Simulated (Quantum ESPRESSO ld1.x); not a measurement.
Fm LXXXI, 20 electrons, occupied as [Ar] 3d2.

Calculated with ld1.x of Quantum ESPRESSO 7.5: Dirac Kohn-Sham, PBEsol, spin-unpolarised, spherical densities, point nucleus; open shells are shared between the two j in proportion to 2j + 1.

Energy parts (Ry):
| part | energy |
|---|---|
| total | -53911.02 |
| kinetic | 73800.78 |
| electron-nucleus | -132302.47 |
| Hartree | 5163.69 |
| exchange-correlation | -573.02 |

Orbitals (lengths in bohr, moments of r in powers of bohr):
orbital,occ.,eigenvalue (Ry),<r>
1s1/2,2,-10998.9,0.01197
2s1/2,2,-2530.79,0.04907
2p1/2,2,-2467.13,0.03924
2p3/2,4,-2031.42,0.05041
3s1/2,2,-978.189,0.1234
3p1/2,2,-953.614,0.1147
3p3/2,4,-838.449,0.1321
3d3/2,0.8,-807.739,0.1122
3d5/2,1.2,-784.327,0.1172

The highest occupied level is 3d5/2 at -10671.3 eV. For comparison, the ionisation energy in NIST's Atomic Spectra Database is 11080 eV (theoretical). In exact Kohn-Sham theory the highest level is minus the ionisation energy, but local and semilocal functionals leave it too shallow, through self-interaction and a potential that decays too fast; potentials with the right tail come closer. The density falls to 0.001 e/bohr^3 at r = 0.43 bohr.

Beside tabulated values, note that spin-unpolarised runs miss the spin-polarisation part of the exchange energy of open shells.

Time and hardware: the calculation behind this needed 0.6 s (wall time) on one thread (processor not recorded).
